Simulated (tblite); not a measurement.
Parent: `[SiH3:1][Si:2]([SiH3:3])([SiH3:4])[Cl:5]`, ClH9Si4.

The geometries are computed with GFN2-xTB (gas phase). One conformer each, not checked by frequencies here.

```json
{"coordinate of the parent": "Si1–Si2", "value": "2.345 Å"}
{"coordinate of the parent": "Si2–Si3", "value": "2.345 Å"}
{"coordinate of the parent": "Si2–Si4", "value": "2.344 Å"}
{"coordinate of the parent": "Si2–Cl5", "value": "2.102 Å"}
{"coordinate of the parent": "Si1–Si2–Si3", "value": "113.8°"}
{"coordinate of the parent": "Si1–Si2–Si4", "value": "113.9°"}
{"coordinate of the parent": "Si1–Si2–Cl5", "value": "104.6°"}
{"coordinate of the parent": "Si3–Si2–Si4", "value": "113.9°"}
{"coordinate of the parent": "Si3–Si2–Cl5", "value": "104.6°"}
{"coordinate of the parent": "Si4–Si2–Cl5", "value": "104.6°"}
```

Problem. How does the shared frame change in `[CH3:1][C:2]#[C:3][SiH2:4][Si:5]([SiH3:6])([SiH3:7])[Cl:8]` with C3–Si4–Si5–Si6 65°, C3H11ClSi4? Atoms pair as Si1 = Si4, Si2 = Si5, Si3 = Si6, Si4 = Si7, Cl5 = Cl8 (parent first).

Solution. 
```tsv
parent	relative	value in the relative	change
Si1–Si2	Si4–Si5	2.351 Å	+0.006
Si2–Si3	Si5–Si6	2.343 Å	-0.002
Si2–Si4	Si5–Si7	2.342 Å	-0.002
Si2–Cl5	Si5–Cl8	2.105 Å	+0.003
Si1–Si2–Si3	Si4–Si5–Si6	113.0°	-0.8
Si1–Si2–Si4	Si4–Si5–Si7	113.0°	-0.9
Si1–Si2–Cl5	Si4–Si5–Cl8	105.7°	+1.1
Si3–Si2–Si4	Si6–Si5–Si7	113.3°	-0.6
Si3–Si2–Cl5	Si6–Si5–Cl8	105.4°	+0.8
Si4–Si2–Cl5	Si7–Si5–Cl8	105.4°	+0.8
```

Of the parent's bonds, Si1–Si2 changes most (+0.006 Å). Bonds of the relative outside the shared frame: C1–C2 1.446, C2≡C3 1.205, C3–Si4 1.843 Å.

Timing: of two timed runs behind this (GFN2-xTB geometry optimisation; inputs of 14 to 19 atoms), the shorter took 0.31 s of wall time and the longer 0.66 s, on one thread of Arm Neoverse V1. The hosts were shared with other jobs.
